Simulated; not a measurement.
Reaction (substitution at a C–C bond): `B/C(O)=C/C` + `[OH][In]([OH])[Br]` → `C[O][In]([OH])[Br]` + `BC(=C)O`

Program: an electronic-structure code. Geometries: PBE0-D4/def2-TZVP. ΔE: electronic, gas phase. CBS: MP2 limit from def2 TZ/QZ plus the TZ coupled-cluster correction, frozen cores. Functionals use def2-TZVPP. def2 core potentials past Kr. For Br, In outer-core shells are correlated without core-valence functions, which leaves a few kJ/mol of doubt a bond. Scalar relativity is left out up to krypton. One conformer a species, not always the lowest.

```csv
level,ΔE (kJ/mol)
ωB97M-V,79.5
PBE,81.1
PBE0,82.7
HF/def2-TZVPP,68.3
CCSD/def2-TZVPP,76.5
MP2/def2-QZVPP,85.9
SCS-MP2/def2-QZVPP,79.4
CCSD/CBS(def2),78.5
```

(1) What does CCSD(T)/CBS give? (Estimate.)

Largest T1 diagnostic among the species: 0.015.

Answers

(1) Computed: +79.2 kJ/mol. The listed levels differ from it by 0.3, 1.9, 3.5, -10.9, -2.7, 6.7, 0.2, -0.7 kJ/mol.

In def2-TZVPP, CCSD(T) changes the Hartree–Fock value by +8.9 kJ/mol (the triples alone add +0.7 kJ/mol) and MP2 changes it by +16.6 kJ/mol.

CCSD(T)/CBS has its own doubt, a few kJ/mol and more with outer-core shells, so smaller differences from it don't rank the levels.

Wall-clock times of runs on species here (6 to 12 atoms): PBE0-D4/def2-TZVPP single point (4 runs), 2.7 to 15 s each on 2 to 4 threads; PBE0-D4/def2-TZVP vibrational analysis, 6.5 min on 2 threads. They ran on various AMD EPYC, Arm Neoverse and Intel Xeon processors. The hosts were shared, so the times are rough. The program was a development build.
